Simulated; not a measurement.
Task: Rf XIII, configuration [Rn] 5f6. Method: Dirac Kohn-Sham, PBEsol, spin-unpolarised, spherical densities, point nucleus; open shells fill j = l - 1/2 first; computed with a radial shooting solver on a logarithmic mesh with Libxc functionals.

Spin-orbit splittings of the eigenvalues, e(l+1/2) - e(l-1/2), with zeta = 2 splitting/(2l+1) and mean radii in bohr:

shell  occ.  splitting (eV)  zeta (eV)  <r> j=l-1/2  <r> j=l+1/2
2p        6            7206       4804      0.03660      0.04865
3p        6            1713       1142       0.1130       0.1345
3d       10           317.2      126.9       0.1151       0.1211
4p        6           474.2      316.2       0.2573       0.2976
4d       10           81.84      32.74       0.2901       0.3013
4f       14           23.32      6.662       0.2820       0.2873
5p        6           130.7      87.10       0.5341       0.6122
5d       10               ?          ?       0.6529       0.6763
5f        6           4.131      1.180       0.7853       0.7983
6p        6           33.56      22.38        1.085        1.229

Estimate the 5d splitting.

Result: 19.90 eV (zeta = 7.959 eV).

Cost: the calculation behind this took 0.28 s of wall time on one thread (processor not recorded).
